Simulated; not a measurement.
The lowest singlet and triplet of P2 (SMILES P#P); geometries from B3LYP-D3(BJ)/def2-TZVP, each state relaxed from the structure named, with no frequency check.
Singlet (charge 0, multiplicity 1):
```
atom   x (Å)   y (Å)    z (Å)
----  ------  ------  -------
P     0.0000  0.0000  -0.9447
P     0.0000  0.0000   0.9447
```

A positive gap puts the triplet lower; no zero-point energy. R- takes a restricted singlet. The triplet is unrestricted in single-reference levels. Active spaces average the two states.

Cores are frozen in the correlated methods.

Codes used: unnamed code (Gaussian basis) for Hartree–Fock, density functionals and correlated methods.

R-PBE/def2-TZVPP gives -67.04 kcal/mol for the gap E(singlet) − E(triplet), vertical, at the singlet's geometry.

Problem. Predict the shift from PBE, with its sign, for: R-r2SCAN/def2-TZVPP, R-PBE0/def2-TZVPP, R-wB97M-V/def2-TZVPP, R-B2PLYP/def2-TZVPP, R-MP2/cc-pV(Q+d)Z, R-CCSD(T)/cc-pV(Q+d)Z, SC-NEVPT2 on SA-CASSCF(10,8)/cc-pV(Q+d)Z, FIC-MRCISD+Q on SA-CASSCF(10,8)/cc-pV(Q+d)Z.

Solution. R-r2SCAN/def2-TZVPP 3.74; R-PBE0/def2-TZVPP 4.73; R-wB97M-V/def2-TZVPP -1.42; R-B2PLYP/def2-TZVPP -2.20; R-MP2/cc-pV(Q+d)Z -12.34; R-CCSD(T)/cc-pV(Q+d)Z -2.58; SC-NEVPT2 on SA-CASSCF(10,8)/cc-pV(Q+d)Z 1.39; FIC-MRCISD+Q on SA-CASSCF(10,8)/cc-pV(Q+d)Z 2.49 kcal/mol. 4 of 8 lie above PBE; the widest gap is to R-MP2/cc-pV(Q+d)Z.

Doubts at one or more of the structures used: a restricted determinant that unrestricted orbitals would lower (R-MP2/cc-pV(Q+d)Z, R-CCSD(T)/cc-pV(Q+d)Z).

The program is a quantum-chemistry and plane-wave code.
